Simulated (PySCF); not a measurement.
Someone meant to run HF/3-21G in PySCF on dimethyl carbonate (C₃H₆O₃), singlet, geometry from GFN2-xTB.

Here is a job for PySCF.
```python
from pyscf import gto, scf

mol = gto.Mole()
mol.atom = '''
C     2.32517331    0.09994214    0.05033470
O     1.10482066   -0.54437804    0.39359877
C    -0.00225252    0.06041020   -0.03827659
O    -0.04037348    1.07614926   -0.67209545
O    -1.06015611   -0.65053184    0.35332550
C    -2.32406787   -0.12639913   -0.03399431
H     2.33572923    1.12457047    0.42682949
H     2.56107077   -0.07633342    0.19014551
H     2.45383247    0.12126973   -1.03361495
H    -3.06483642   -0.80965771    0.37240314
H    -2.40104093   -0.07929089   -1.12196490
H    -2.46262854    0.87711717    0.37296294
'''
mol.basis = '3-21g'
mol.charge = 0
mol.spin = 0
mol.verbose = 4
mol.build()

mf = scf.RHF(mol)
mf.kernel()
```

What the program printed (banner, timings and long lists left out):

```
PySCF version 2.14.0

[INPUT] verbose = 4
[INPUT] num. atoms = 12
[INPUT] num. electrons = 48
[INPUT] charge = 0
[INPUT] spin (= nelec alpha-beta = 2S) = 0
[INPUT] symmetry False subgroup None
[INPUT] Mole.unit = angstrom
[INPUT] Symbol           X                Y                Z      unit          X                Y                Z       unit  Magmom
[INPUT]  1 C      2.325173310000   0.099942140000   0.050334700000 AA    4.393940748048   0.188863272903   0.095118797562 Bohr   0.0
[INPUT]  2 O      1.104820660000  -0.544378040000   0.393598770000 AA    2.087808464161  -1.028725403828   0.743793878266 Bohr   0.0
[INPUT]  3 C     -0.002252520000   0.060410200000  -0.038276590000 AA   -0.004256645890   0.114158733130  -0.072332272082 Bohr   0.0
[INPUT]  4 O     -0.040373480000   1.076149260000  -0.672095450000 AA   -0.076294819896   2.033627370553  -1.270076330066 Bohr   0.0
[INPUT]  5 O     -1.060156110000  -0.650531840000   0.353325500000 AA   -2.003404697184  -1.229327012909   0.667688427825 Bohr   0.0
[INPUT]  6 C     -2.324067870000  -0.126399130000  -0.033994310000 AA   -4.391851769201  -0.238859738083  -0.064239935694 Bohr   0.0
[INPUT]  7 H      2.335729230000   1.124570470000   0.426829490000 AA    4.413888545841   2.125130196073   0.806590837988 Bohr   0.0
[INPUT]  8 H      2.561070770000  -0.076333420000   0.190145510000 AA    4.839722340929  -0.144249257951   0.359322937716 Bohr   0.0
[INPUT]  9 H      2.453832470000   0.121269730000  -1.033614950000 AA    4.637071323865   0.229166576900  -1.953249173756 Bohr   0.0
[INPUT] 10 H     -3.064836420000  -0.809657710000   0.372403140000 AA   -5.791701450392  -1.530031326543   0.703739942528 Bohr   0.0
[INPUT] 11 H     -2.401040930000  -0.079290890000  -1.121964900000 AA   -4.537309771571  -0.149838066273  -2.120206382375 Bohr   0.0
[INPUT] 12 H     -2.462628540000   0.877117170000   0.372962940000 AA   -4.653693487138   1.657511230454   0.704797811213 Bohr   0.0

nuclear repulsion = 261.525848975658
number of shells = 42
number of NR pGTOs = 108
number of NR cGTOs = 66
basis = 3-21g
ecp = {}

******** <class 'pyscf.scf.hf.RHF'> ********
method = RHF
initial guess = minao
damping factor = 0
level_shift factor = 0
DIIS = <class 'pyscf.scf.diis.CDIIS'>
diis_start_cycle = 1
diis_space = 8
diis_damp = 0
SCF conv_tol = 1e-09
SCF conv_tol_grad = None
SCF max_cycles = 50
direct_scf = True
direct_scf_tol = 1e-13
Set gradient conv threshold to 3.16228e-05
Initial guess from minao.
init E= -339.502027105842
  HOMO = -0.363303492429174  LUMO = 0.115502576820184  gap/eV = 13.02898
cycle= 1 E= -336.653560954417  delta_E= 2.85  |g|= 0.855  |ddm|= 3.91
  HOMO = -0.391649887228131  LUMO = 0.167897161004542  gap/eV = 15.22605
cycle= 2 E= -336.773785593091  delta_E= -0.12  |g|= 0.528  |ddm|= 1.11
  HOMO = -0.466284552710464  LUMO = 0.205743894264041  gap/eV = 18.28683
cycle= 3 E= -336.822292336071  delta_E= -0.0485  |g|= 0.0777  |ddm|= 0.46
  HOMO = -0.453991169542306  LUMO = 0.21956255568892  gap/eV = 18.32833
cycle= 4 E= -336.823927931036  delta_E= -0.00164  |g|= 0.0362  |ddm|= 0.115
  HOMO = -0.457388003581276  LUMO = 0.21857396755165  gap/eV = 18.39386
cycle= 5 E= -336.824249039732  delta_E= -0.000321  |g|= 0.00806  |ddm|= 0.0478
  HOMO = -0.45839756366088  LUMO = 0.217375326977762  gap/eV = 18.38872
cycle= 6 E= -336.82429033734  delta_E= -4.13e-05  |g|= 0.00381  |ddm|= 0.0199
  HOMO = -0.457954147951663  LUMO = 0.217781825303643  gap/eV = 18.38771
cycle= 7 E= -336.824300396676  delta_E= -1.01e-05  |g|= 0.00111  |ddm|= 0.0109
  HOMO = -0.457922940493436  LUMO = 0.217890711127505  gap/eV = 18.38983
cycle= 8 E= -336.824301313021  delta_E= -9.16e-07  |g|= 0.000305  |ddm|= 0.00396
  HOMO = -0.457940763399365  LUMO = 0.217849958936996  gap/eV = 18.38920
cycle= 9 E= -336.824301367027  delta_E= -5.4e-08  |g|= 7.86e-05  |ddm|= 0.000826
  HOMO = -0.45793485705876  LUMO = 0.217851918888418  gap/eV = 18.38909
cycle= 10 E= -336.824301369827  delta_E= -2.8e-09  |g|= 2.52e-05  |ddm|= 0.000167
  HOMO = -0.457933616092523  LUMO = 0.217852592970578  gap/eV = 18.38908
cycle= 11 E= -336.824301370045  delta_E= -2.18e-10  |g|= 8.58e-06  |ddm|= 4.69e-05
  HOMO = -0.457934398358162  LUMO = 0.217851266156632  gap/eV = 18.38906
Extra cycle  E= -336.824301370065  delta_E= -2.02e-11  |g|= 4.87e-06  |ddm|= 1.17e-05
converged SCF energy = -336.824301370065
```

### Question
What went wrong, and how is it mended?

### Answer
Atom 8 was placed far too close to atom 1. The run ends without an error, but with the wrong result: -336.82430 Eh against -339.79269 Eh for the correct input (2.97 Eh). Signs: nuclear repulsion 261.53 Eh in place of 253.04 Eh. Mend: move it back to a bonding distance.
```diff
 mol.atom = '''
-C     2.32517331    0.09994214    0.05033470
-O     1.10482066   -0.54437804    0.39359877
-C    -0.00225252    0.06041020   -0.03827659
-O    -0.04037348    1.07614926   -0.67209545
-O    -1.06015611   -0.65053184    0.35332550
-C    -2.32406787   -0.12639913   -0.03399431
-H     2.33572923    1.12457047    0.42682949
-H     2.56107077   -0.07633342    0.19014551
-H     2.45383247    0.12126973   -1.03361495
-H    -3.06483642   -0.80965771    0.37240314
-H    -2.40104093   -0.07929089   -1.12196490
-H    -2.46262854    0.87711717    0.37296294
+    C     2.325173    0.099942    0.050335
+    O     1.104821   -0.544378    0.393599
+    C    -0.002253    0.060410   -0.038277
+    O    -0.040373    1.076149   -0.672095
+    O    -1.060156   -0.650532    0.353326
+    C    -2.324068   -0.126399   -0.033994
+    H     2.335729    1.124570    0.426829
+    H     3.111498   -0.487643    0.516371
+    H     2.453832    0.121270   -1.033615
+    H    -3.064836   -0.809658    0.372403
+    H    -2.401041   -0.079291   -1.121965
+    H    -2.462629    0.877117    0.372963
 '''
```
